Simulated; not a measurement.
Program: an electronic-structure code. Geometries: PBE0-D4/def2-TZVP. ΔE: electronic, gas phase. CBS: MP2 limit from def2 TZ/QZ plus the TZ coupled-cluster correction, frozen cores. This one scheme is used for every species. DFT in def2-TZVPP. For Ge outer-core shells are correlated without core-valence functions, which leaves a few kJ/mol of doubt a bond. Scalar relativity is left out up to krypton. Each species was taken in one conformer, which may not be the lowest.

Reaction (ligand exchange at a Ge–N bond): `[CH3][GeH]([NH2])[OH]` + H–F → `[CH3][GeH]([OH])[F]` + NH₃

| level | ΔE (kcal/mol) | difference from CCSD(T)/CBS |
| --- | --- | --- |
| PBE-D4 | -16.5 | -1.5 |
| r2SCAN-D4 | -17.9 | -2.9 |
| CAM-B3LYP-D4 | -17.9 | -2.9 |
| revPBE | -18.0 | -3.0 |
| r2SCAN | -18.1 | -3.1 |
| LC-ωPBE | -17.2 | -2.2 |
| RPA@PBE/def2-TZVPP | -15.5 | -0.5 |
| CCSD/def2-SVP | -18.4 | -3.4 |
| SCS-MP2/def2-TZVPP | -16.0 | -1.0 |
| SCS-MP2/def2-QZVPP | -16.0 | -1.0 |
| CCSD(T)/CBS | -15.0 | 0 |

Task: What do rigid-rotor, harmonic-oscillator terms from PBE0-D4/def2-TZVP frequencies (298.15 K, 1 bar) make of the CCSD(T)/CBS value? (Best estimate.)

Result: The calculation gave: ΔZPE = +1.0 kcal/mol, ΔH = -14.2 kcal/mol, ΔS = 7 J/(mol·K), ΔG = -14.7 kcal/mol.

Largest T1 diagnostic among the species: 0.011.

From PBE to PBE0 (25 % exact exchange), in def2-TZVPP and without D4, ΔE moves by +0.7 kcal/mol. In def2-TZVPP, CCSD(T) changes the Hartree–Fock value by +4.3 kcal/mol (the triples alone add +0.4 kcal/mol) and MP2 changes it by +5.0 kcal/mol. The D4 term adds +1.4 kcal/mol with B3LYP and +0.8 kcal/mol with PBE0; it sums over pairs of atoms, weighted by their polarisabilities, and B3LYP, whose exchange is more repulsive, gets the larger term.

B3LYP here is the variant with VWN-RPA as its local correlation; programs differ in this.

CCSD(T)/CBS has its own doubt, a few kJ/mol and more with outer-core shells, so smaller differences from it don't rank the levels.

Wall times of runs on species here (2 to 11 atoms): PBE0-D4/def2-TZVPP single point (4 runs), 0.15 to 2.2 s each on 2 to 4 threads; B3LYP-D4/def2-TZVPP single point (4 runs), 0.25 to 3.2 s each on 2 to 4 threads; CCSD(T)/def2-QZVPP single point (2 runs), 0.75 to 10 s each on 2 threads; PBE0-D4/def2-TZVP vibrational analysis (4 runs), 1.2 to 95 s each on 2 to 4 threads. They ran on various AMD EPYC, Arm Neoverse and Intel Xeon processors (where recorded). Some hosts were shared, and the program was a development build.
